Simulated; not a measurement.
Computed with an electronic-structure code on PBE0-D4/def2-TZVP structures; ΔE is electronic, products minus reactants. CCSD(T)/CBS is the MP2 limit (def2-TZVPP, def2-QZVPP) plus CCSD(T) − MP2 in def2-TZVPP, frozen cores. This one scheme is used for every species. DFT in def2-TZVPP. HSE06 is defined as in plane-wave codes. Triplets are unrestricted, without spin–orbit coupling. For Ge outer-core shells are correlated without core-valence functions, which leaves a few kJ/mol of doubt a bond. Scalar relativity is left out up to krypton. One conformer a species, not always the lowest.

Consider the formal loss of a carbene: `[CH3][Ge][O][SiH3]` → `[CH2]` (triplet) + `[SiH3][O][GeH]`.

`[CH3][Ge][O][SiH3]`:

```xyz
10

C    -0.758   -1.538   -1.488
Ge   -1.370    0.028   -0.438
O     0.229    0.317    0.334
Si    0.799    1.418    1.407
H     0.061   -1.226   -2.145
H    -1.555   -1.980   -2.089
H    -0.355   -2.292   -0.804
H     1.927    2.168    0.797
H    -0.265    2.386    1.800
H     1.286    0.719    2.625
```

`[CH2]` (triplet):

```xyz
3

C    -0.167   -0.165   -0.144
H    -0.671    0.316    0.680
H     0.838   -0.151   -0.535
```

`[SiH3][O][GeH]`:

Z-matrix (Å, degrees):
```
Si
O 1 1.643
H 1 1.485 2 109.3
H 1 1.490 2 110.8 3 120.2
H 1 1.485 2 109.3 3 -119.6
Ge 2 1.789 1 134.1 3 -120.3
H 6 1.605 2 93.5 1 180.0
```

Problem. Is it downhill or uphill in electronic energy at CCSD(T)/CBS, and by how much? (Best estimate.)

Solution. The program gave: Uphill: ΔE = +485.0 kJ/mol.

Problem. What do these levels give: HSE06-D4, r2SCANh, r2SCAN0, RPA@PBE/def2-TZVPP, MP2/def2-SVP, HF/CBS(def2)? (An estimate is asked.)

Solution. Computed: HSE06-D4 479.1, r2SCANh 457.8, r2SCAN0 454.7, RPA@PBE/def2-TZVPP 460.0, MP2/def2-SVP 464.9, HF/CBS(def2) 327.3 kJ/mol.

Largest T1 diagnostic among the species: 0.014.

At CCSD(T), def2-SVP lies −34.1 kJ/mol from the extrapolated value and def2-TZVPP −13.6 kJ/mol. Leaving LDA and LC-ωPBE aside and taking each functional with its dispersion term where it has one, the values, not all of them listed here, spread over 33.0 kJ/mol, from r2SCAN0-D4 to ωB97X-V. LDA lies +70.9 kJ/mol from PBE without D4.

Wall times of runs on species here (3 to 10 atoms): PBE0-D4/def2-TZVPP single point (3 runs), 0.5 to 6.5 s each; LC-wPBE/def2-TZVPP single point (2 runs), 0.55 to 5.5 s each; wB97X-V/def2-TZVPP single point (3 runs), 0.96 to 16 s each; PBE0-D4/def2-TZVP vibrational analysis (3 runs), 1.9 s to 7.9 min each. They ran on 2 threads of AMD EPYC 7R13 (where recorded). Some hosts were shared, and the program was a development build.
